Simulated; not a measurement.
Gas-phase electronic energies from the program, PBE0-D4/def2-TZVP geometries. CCSD(T)/CBS adds triple-zeta CCSD(T) − MP2 to the extrapolated MP2 energy (def2 sets, frozen cores). Functionals use def2-TZVPP. B3LYP here is the variant with VWN-RPA as its local correlation; programs differ in this. One conformer a species, not always the lowest.

Reaction (formal exchange of groups at a C–N bond): `C[SiH2]NC=S` + `FCN[SiH3]` → `FC(C=S)N[SiH3]` + `C[SiH2]N`

```csv
level,ΔE (kJ/mol),difference from CCSD(T)/CBS
PBE-D4,76.0,18.8
r2SCAN-D4,72.8,15.6
PBE0-D4,72.4,15.2
B3LYP-D4,71.6,14.4
ωB97X-V,64.9,7.7
ωB97M-V,62.6,5.4
B2PLYP,65.4,8.2
PBE,73.9,16.7
r2SCAN,72.5,15.3
PBE0,70.6,13.4
B3LYP,68.0,10.8
HF/def2-TZVPP,61.3,4.1
MP2/def2-TZVPP,60.5,3.3
SCS-MP2/def2-TZVPP,57.6,0.4
CCSD/def2-TZVPP,55.0,-2.2
CCSD(T)/def2-TZVPP,56.9,-0.3
HF/def2-QZVPP,61.2,4.0
MP2/def2-QZVPP,60.7,3.5
SCS-MP2/def2-QZVPP,57.7,0.5
HF/CBS(def2),61.2,4.0
MP2/CBS(def2),60.8,3.6
CCSD/CBS(def2),55.3,-1.9
CCSD(T)/CBS,57.2,0
```

Largest T1 diagnostic among the species: 0.016.

From PBE to PBE0 (25 % exact exchange), in def2-TZVPP and without D4, ΔE moves by −3.3 kJ/mol. The D4 term adds +3.6 kJ/mol with B3LYP and +1.8 kJ/mol with PBE0; it sums over pairs of atoms, weighted by their polarisabilities, and B3LYP, whose exchange is more repulsive, gets the larger term.

CCSD(T)/CBS has its own doubt, a few kJ/mol and more with outer-core shells, so smaller differences from it don't rank the levels.

Wall times of runs on species here (10 to 12 atoms): PBE-D4/def2-TZVPP single point (4 runs), 2.6 to 3.8 s each on 2 to 4 threads, plus one NVIDIA H100 GPU for one of the runs; PBE0-D4/def2-TZVP vibrational analysis (2 runs), 96 s to 2.4 min each on 2 threads. They ran on various AMD EPYC and Arm Neoverse processors (where recorded). Some hosts and some GPUs were shared, so the times are rough. The program was a development build.
